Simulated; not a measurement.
**Telling isomers of H7N3Sn apart by their spectra**

These gas-phase data were calculated for one isomer of H7N3Sn at PBE0-D4/def2-SVP (harmonic, unscaled wavenumbers; equilibrium rotational constants with average atomic masses):

- rotational constants: 6.298, 2.737, 2.093 GHz
- all wavenumbers above 1500 cm⁻¹: 3660, 3615, 3578, 3558, 3465, 1901, 1891, 1673, 1538

Candidates:

(1) `[NH2][SnH]([NH2])[NH2]`, a singlet
(2) `N[NH][SnH2][NH2]`, a singlet

Question: Which candidate do the data belong to?

Answer: Candidate (2). 5 modes lie between 3250 and 3800 cm⁻¹, one for each N–H bond, while (1) has 6.

The same quantities for all candidates:

|  | rotational constants (GHz) | wavenumbers above 1500 cm⁻¹ | E above the lowest, PBE0-D4/def2-SVP (kcal/mol) |
| --- | --- | --- | --- |
| (1) | 4.544, 4.024, 2.706 | 3658, 3655, 3652, 3554, 3553, 3552, 1909, 1542, 1537, 1535 | 0.0 |
| (2) | 6.298, 2.737, 2.093 | 3660, 3615, 3578, 3558, 3465, 1901, 1891, 1673, 1538 | 35.8 |

Harmonic stretches to hydrogen usually lie a few per cent above observed fundamentals. Each candidate is one conformer. Atoms past krypton carry core potentials. Programs: an electronic-structure code.

Run times: 4 timed runs behind this (inputs of 11 atoms) took 26 s to 2.2 min of wall time each, on 2 threads of Arm Neoverse V2. Launch command: `dft run input.yaml --threads 2 --pin off --max-ram 5220MiB --events-out events.jsonl --progress --plain --runs-dir runs`. The hosts were shared with other jobs. The program was a development build.
